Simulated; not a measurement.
A nudged elastic band was laid between two geometries of C2H8FNOSi (14 atoms, charge 0, multiplicity 1).

These are results of an electronic-structure code, RKS PBE-D4/def2-SVP, not measurements.

```json
{
 "movable images": "7",
 "climbing image": "yes",
 "spring": "5.0 eV/Å²",
 "optimiser": "quadratic models (default)",
 "start path": "IDPP",
 "force threshold": "0.05 eV/Å",
 "iteration limit": "60",
 "end points": "relaxed"
}
```

First end point:

```xyz
14
Properties=species:S:1:pos:R:3
C -0.956 -0.413 1.476
Si 0.092 -0.389 -0.071
N 1.640 -1.091 0.227
F -0.785 -1.199 -1.241
C 0.242 1.313 -0.887
O -1.021 1.680 -1.448
H -1.890 0.154 1.283
H -1.238 -1.445 1.767
H -0.433 0.064 2.329
H 2.349 -1.114 -0.509
H 1.728 -1.907 0.837
H 0.510 2.084 -0.133
H 1.072 1.330 -1.641
H -1.320 0.904 -1.960
```

Last end point:

```xyz
14
Properties=species:S:1:pos:R:3
C -1.057 -0.530 1.357
Si 0.080 -0.553 -0.124
N 1.677 -1.055 0.328
F -0.596 -1.563 -1.249
C 0.206 1.154 -0.938
O -1.122 1.612 -1.173
H -2.009 -0.047 1.059
H -1.286 -1.549 1.728
H -0.617 0.058 2.188
H 2.406 -1.097 -0.389
H 1.778 -1.849 0.966
H 0.783 1.826 -0.253
H 0.812 1.075 -1.877
H -1.067 2.488 -1.595
```

Which bonds break or form, and what moves?

No bond is made or broken. The dihedral H13–C5–O6–H14 goes from 76 to -59°.

What energy profile does the band end with?

It converged. The highest image is number 5 of 0 to 8, 12.5 kJ/mol above the first end and 3.5 kJ/mol above the last; the last end lies 9.0 kJ/mol above the first. A vibrational analysis at the climbing image gives one clearly imaginary mode, 297i cm⁻¹: a first-order saddle point.

| image | path coordinate (Å) | energy (kJ/mol) | dihedral H13–C5–O6–H14 (°) |
| --- | --- | --- | --- |
| 0 | 0.00 | 0.0 | 76 |
| 1 | 0.31 | 0.6 | 71 |
| 2 | 0.62 | 2.3 | 63 |
| 3 | 0.93 | 5.5 | 47 |
| 4 | 1.24 | 10.1 | 23 |
| 5 | 1.55 | 12.5 | -6 |
| 6 | 1.80 | 11.3 | -28 |
| 7 | 2.05 | 9.5 | -47 |
| 8 | 2.30 | 9.0 | -59 |

What is the geometry of the highest image?


```xyz
14
Properties=species:S:1:pos:R:3
C -1.018 -0.444 1.427
Si 0.102 -0.505 -0.066
N 1.697 -1.017 0.382
F -0.602 -1.534 -1.161
C 0.202 1.168 -0.954
O -1.139 1.642 -1.147
H -1.966 0.049 1.133
H -1.258 -1.457 1.809
H -0.562 0.145 2.248
H 2.426 -1.079 -0.333
H 1.801 -1.787 1.049
H 0.797 1.898 -0.354
H 0.755 1.046 -1.915
H -1.247 1.846 -2.091
```

What are the harmonic wavenumbers there?

297i, 81, 121, 135, 180, 192, 257, 270, 283, 352, 426, 610, 683, 693, 742, 754, 849, 861, 896, 1019, 1108, 1219, 1234, 1313, 1377, 1388, 1399, 1498, 2912, 2967, 2982, 3084, 3087, 3485, 3577, 3749 cm⁻¹.

The band took 5 iterations and about 4 core-minutes.

Run time: 2.1 min on 2 threads of Arm Neoverse V1 (shared host), peak memory 0.17 GiB.
